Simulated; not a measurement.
Reactions of C3H10GeZn (`[CH3][Zn][CH2][CH2][GeH3]`).

Calculated with an electronic-structure code (gas phase, PBE0-D4/def2-TZVP geometries, no zero-point term in ΔE). CCSD(T)/CBS adds triple-zeta CCSD(T) − MP2 to the extrapolated MP2 energy (def2 sets, frozen cores). This one scheme is used for every species, atoms too. Functionals use def2-TZVPP. B3LYP here is the variant with VWN-RPA as its local correlation; programs differ in this. Open shells (•) are unrestricted, without spin–orbit coupling. Spin–orbit coupling would lower the free atoms: a little for C; clearly for Ge. For Br, Ge outer-core shells are correlated without core-valence functions, so the limit isn't a true one: a few kJ/mol of doubt a bond, and 10 to 20 or more in all where bonds break to atoms. Scalar relativity is left out up to krypton. Each species was taken in one conformer, which may not be the lowest.

```tsv
reaction	PBE-D4 (kJ/mol)	MP2/CBS(def2) (kJ/mol)	B3LYP-D4 (kJ/mol)	ωB97X-V (kJ/mol)	CCSD(T)/CBS(def2) (kJ/mol)
`[CH3][Zn][CH2][CH2][GeH3]` + `CCN` → `CC[NH][GeH3]` + `C[CH2][Zn][CH3]`	-10	-13	-16	-15	-12
`[CH3][Zn][CH2][CH2][GeH3]` + `BNC=C` → `B[N]([GeH3])C=C` + `C[CH2][Zn][CH3]`	-6	-15	-12	-12	-13
`[CH3][Zn][CH2][CH2][GeH3]` → `C[CH2][Zn][CH3]` + `[GeH2]`	151	175	135	159	158
`[CH3][Zn][CH2][CH2][GeH3]` + `[AlH2][NH][SiH3]` → `[AlH2][NH][SiH2][GeH3]` + `C[CH2][Zn][CH3]`	-40	-22	-34	-29	-26
`[CH3][Zn][CH2][CH2][GeH3]` + H₂ → `C[CH2][Zn][CH3]` + GeH₄	-35	-23	-40	-40	-31
`[CH3][Zn][CH2][CH2][GeH3]` + HBr → `[GeH3][CH2]CBr` + `[CH3][ZnH]`	18	25	14	15	22
`[CH3][Zn][CH2][CH2][GeH3]` → 3 C• + Ge• + 10 H• + Zn (atom)	4966	4959	4903	4950	4935
`[CH3][Zn][CH2][CH2][GeH3]` + H–F → `[CH3][Zn][F]` + `C[CH2][GeH3]`	-113	-111	-123	-125	-115
`[CH3][Zn][CH2][CH2][GeH3]` + `N[SiH2][SiH3]` → `[SiH3][SiH2][NH][GeH3]` + `C[CH2][Zn][CH3]`	-20	-22	-27	-25	-22
`[CH3][Zn][CH2][CH2][GeH3]` + H₂O → `[CH3][Zn][CH2]O` + `[CH3][GeH3]`	54	77	52	54	69
```

Largest T1 diagnostic: 0.017, for Zn (atom).

Wall-clock times of runs on species here (2 to 15 atoms): PBE-D4/def2-TZVPP single point (22 runs), 0.1 to 9.5 s each on 2 to 4 threads, plus one NVIDIA H100 GPU for 2 of the runs; PBE0-D4/def2-TZVP vibrational analysis (18 runs), 0.15 s to 3.3 min each on 2 to 4 threads, plus one NVIDIA H100 GPU for 3 of the runs. They ran on various AMD EPYC, Arm Neoverse and Intel Xeon processors (where recorded). Some hosts and some GPUs were shared, and the program was a development build.
